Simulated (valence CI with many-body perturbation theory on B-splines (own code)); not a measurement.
# Forbidden lines of Rf82+

Level of theory: configuration interaction combined with many-body perturbation theory (CI+MBPT): four valence electrons over a frozen Dirac-Fock core [Ar], a basis of 9 s, 9 p, 10 d, 8 f, 5 g, 3 h, 1 i functions for each j, with the one-electron correlation potential Σ1, the two-electron term Σ2, the three-electron term Σ3, Breit, model QED; selected CI, second order for the rest (own B-spline code, finite nucleus).

No measured spectrum was set against this ion. As an estimate, large intervals hold to a few tenths of a per cent, small ones and those within an open d or f shell to about a per cent. The list stops below the first excitations out of the core. Only levels of the ground parity were solved; by the run's estimate the other parity begins above the list, which can be wrong where configurations are misplaced.

Lines 1 to 5 of 5 in falling wavelength, among levels below 384.45 eV, chosen from the decays that carry over 1 % of a level's rate. Wavelengths and rates use the calculated energies. Electric multipoles are in the length gauge, E1 and E2 with the static RPA response of the core. S is in atomic units (e²a₀⁴ for E2 and M2, e²a₀⁶ for E3), for M1 in squared Bohr magnetons. Weak lines are less certain than strong ones. Lines between different terms over intervals too small for the method are left out, as are lines whose strength nearly cancels.

Levels are named by their leading jj configuration (3d3/2^4 stands for four electrons in 3d with j = 3/2), which in mixed levels can hold well under half, so a name can repeat and another be missing.

```tsv
λ vac (nm)	Upper	Lower	Type	A (s⁻¹)	S (a.u.)
293.7	(3d3/2^3 3d5/2) J=3	(3d3/2^3 3d5/2) J=2	M1	3.13e+02	2.06e+00
90.78	(3d3/2^3 3d5/2) J=3	(3d3/2^3 3d5/2) J=4	M1	8.17e+03	1.59e+00
50.75	(3d3/2^3 3d5/2) J=2	(3d3/2^3 3d5/2) J=1	M1	6.63e+04	1.61e+00
3.594	(3d3/2^3 3d5/2) J=1	(3d3/2^4) J=0	M1	4.73e+08	2.44e+00
3.356	(3d3/2^3 3d5/2) J=2	(3d3/2^4) J=0	E2	3.27e+05	6.21e-05
```

Time and hardware: the calculation behind this took 74 s on one thread of AMD EPYC 7R43 (Zen 3). The host was shared with other jobs.
